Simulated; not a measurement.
All-electron atom: Pu LXXXIX in [He] 2s2 2p2. All-electron calculation, non-relativistic Kohn-Sham, TPSS, spin-polarised, spherical densities, point nucleus; open shells are filled with parallel spins first (spin-orbit coupling, left out, can overturn this in heavy ions); meta-GGA in the generalised Kohn-Sham scheme; relativity is left out, which matters for an element this heavy. Program: a radial shooting solver on a logarithmic mesh with Libxc functionals.

Unscreened Slater integrals over Kohn-Sham orbitals (eV). They are taken over the spin-up orbitals.

\begin{tabular}{lr}
integral & value \\ \hline
F0(2p,2p) & 451.45 \\
F2(2p,2p) & 217.94 \\
F0(2p,2s) & 404.76 \\
G1(2p,2s) & 221.86 \\
F0(2p,1s) & 605.22 \\
G1(2p,1s) & 123.64 \\
F0(2s,2s) & 376.42 \\
F0(2s,1s) & 525.62 \\
G0(2s,1s) & 54.089 \\
F0(1s,1s) & 1590.1 \\
\end{tabular}

Derived for the open shells (J is the average intra-shell exchange parameter used in DFT+U). 2p: J = F2/5 = 43.59 eV.

Cost: the calculation behind this needed 0.04 s (wall time) on one thread (processor not recorded).
